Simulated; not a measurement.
**From B to In: the atomisation energy (no zero-point term)**

One atom is swapped for its congeners: C2H5BCl2 (ethyldichloroborane) `CCB(Cl)Cl`; C2H5AlCl2 (ethylaluminum dichloride) `C[CH2][Al]([Cl])[Cl]`; C2H5Cl2In `C[CH2][In]([Cl])[Cl]`. The Ga member is missing. All are singlets with charge 0.

Shapes, held fixed at every level: PBE0-D4/def2-TZVP. Programs: an electronic-structure code. Values in eV.

```
              level  C2H5BCl2  C2H5AlCl2  C2H5Cl2In
        HF/def2-SVP     31.03      29.62      26.82
B3LYP-D4/def2-TZVPP     39.58      37.81      35.05
 PBE0-D4/def2-TZVPP     40.11      38.17      35.52
       MP2/def2-SVP     38.73      36.73      34.03
     MP2/def2-TZVPP     39.54      37.86      35.12
    CCSD/def2-TZVPP     38.14      36.66      34.06
 CCSD(T)/def2-TZVPP     38.70      37.16      34.59
```

At CCSD(T)/def2-TZVPP the atomisation energy falls at every step, from 38.70 to 34.59 eV. Every level shows the same order. For atoms past krypton def2 sets carry core potentials with scalar relativity. Correlated rows may include outer-core shells of In, which these sets cover unevenly. Spin-orbit coupling, which grows down the group, is left out (summed over each molecule's free atoms 0.08, 0.09, 0.26 eV).

Timing: 12 timed runs behind this (inputs of 10 atoms) took 3.2 s to 2.3 min of wall time each (median 9.3 s), on 2 to 4 threads of various AMD EPYC, Arm Neoverse and Intel Xeon processors, plus one NVIDIA H100 GPU for 2 of the runs. The hosts and some GPUs were shared, and the program was a development build.
